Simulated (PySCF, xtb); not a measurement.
C5H5F, SMILES C=C=C/C=C/F.

GFN2-xTB (xtb) at its own geometry gives an orbital gap of 3.60 eV and a dipole moment of 2.51 D.

Coordinates come from a B3LYP-D3(BJ)/def2-SVP optimisation. The structure was generated by enumeration; whether it is a known compound was not checked. Other conformers were not sampled.

### Question
What does PBE/def2-TZVP (PySCF) give? (The exact figures need the calculation; the answer reports its results.)

### Answer
gap 3.62 eV (levels -5.49 and -1.87 eV), dipole 1.16 D.
